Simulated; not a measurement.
The same ligand exchange along the group B, Al, Ga, In.

Isolated molecules relaxed with PBE0-D4/def2-TZVP; ΔE leaves out vibrations. CCSD(T)/CBS is the MP2 limit (def2-TZVPP, def2-QZVPP) plus CCSD(T) − MP2 in def2-TZVPP, frozen cores. Functionals use def2-TZVPP. Elements past krypton have def2 core potentials. For Ga, In, Se outer-core shells are correlated without core-valence functions, which leaves a few kJ/mol of doubt a bond. Scalar relativity is left out up to krypton. Each species was taken in one conformer, which may not be the lowest.

```csv
reaction,B2PLYP (kcal/mol),r2SCAN-D4 (kcal/mol)
`FB(F)O[SiH3]` + `C[SeH]` → `C[Se]B(F)F` + `O[SiH3]`,18.5,17.0
`[F][Al]([F])[O][SiH3]` + `C[SeH]` → `C[Se][Al]([F])[F]` + `O[SiH3]`,11.3,9.3
`[F][Ga]([F])[O][SiH3]` + `C[SeH]` → `C[Se][Ga]([F])[F]` + `O[SiH3]`,-9.6,-11.6
`[F][In]([F])[O][SiH3]` + `C[SeH]` → `C[Se][In]([F])[F]` + `O[SiH3]`,-19.9,-21.4
```

(1) Give the CCSD(T)/CBS values in the same order. (Best estimate.)

Largest T1 diagnostic: 0.017, for `[F][In]([F])[O][SiH3]`.

## Answers

(1) The calculation gave: 17.4, 9.8, -10.7, -19.9 kcal/mol.

Wall-clock times of runs on species here (6 to 8 atoms): PBE0-D4/def2-TZVPP single point (10 runs), 1 to 4.8 s each; CCSD(T)/def2-TZVPP single point (10 runs), 5.5 s to 5 min each. They ran on 2 to 4 threads of Arm Neoverse V1 or Arm Neoverse V2 (where recorded). Some hosts were shared, and the program was a development build.
